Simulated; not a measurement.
Basis-set series for C$_{3}$H$_{7}$F$_{2}$Ga (`C[CH](C)[Ga]([F])[F]`). The species carries charge 0 and has multiplicity 1. Geometry: relaxed with PBE0-D4/def2-TZVP. It is one conformer, not always the lowest.

```tsv
functional	basis	functions	energy (Eh)	HOMO (eV)	LUMO (eV)
PBE0-D4	def2-TZVPP	301	-2242.72051	-8.46	-0.81
PBE0-D4	def2-QZVPP	584	-2242.78282	-8.48	-0.93
ωB97M-V	def2-TZVPP	301	-2243.08329	-10.66	0.83
ωB97M-V	def2-QZVPP	584	-2243.14330	-10.69	0.59
```

Question: Give the rows for def2-SVP. (Best estimate.)

Answer: the program gave:
| functional | basis | functions | energy (Eh) | HOMO (eV) | LUMO (eV) |
| --- | --- | --- | --- | --- | --- |
| PBE0-D4 | def2-SVP | 137 | -2242.09403 | -8.41 | -0.67 |
| ωB97M-V | def2-SVP | 137 | -2242.44465 | -10.60 | 1.07 |

Positive LUMOs are unbound and depend on the basis. Scalar relativity is left out up to krypton.

Wall-clock times of runs on this molecule (13 atoms): PBE0-D4/def2-SVP single point, 1.9 s; PBE0-D4/def2-TZVP vibrational analysis, 5.6 min. They ran on 4 threads of Arm Neoverse V1. The hosts were shared, and the program was a development build.
